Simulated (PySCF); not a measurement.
Ligands exchanged one at a time, C SiH3-C2H5. Isolated molecules, 0 K electronic values unless said otherwise. One relaxed conformer stands for each flexible species; it need not be the lowest. Strings in code marks are SMILES.

All values below come from PBE-D3(BJ)/def2-TZVP // PBE0-D3(BJ)/def2-SVP (PySCF). All candidates: neutral, multiplicity 1. Delta-SCF ions had no search for a lower state. Excitations are Tamm–Dancoff values on a coarser integration grid. The basis has no diffuse functions, so Rydberg states are missing or too high.

```
Property                                  Value
--------------------------------------  -------
HOMO–LUMO gap                           6.26 eV
vertical ionisation energy (Delta-SCF)  9.11 eV
T1 excitation (TDA)                     6.08 eV
```

Question: Name which member has these values.
A) `CCC(CC)(CC)CC`
B) `CCC([SiH3])(CC)CC`
C) `CCC([SiH3])([SiH3])CC` (C–C–C–Si torsion 56°, Si–C–C–C torsion 58°)

Answer: C, `CCC([SiH3])([SiH3])CC` (C–C–C–Si torsion 56°, Si–C–C–C torsion 58°). The others give `CCC(CC)(CC)CC`: 7.07 eV, 9.38 eV, 7.01 eV; `CCC([SiH3])(CC)CC`: 6.77 eV, 9.15 eV, 6.56 eV
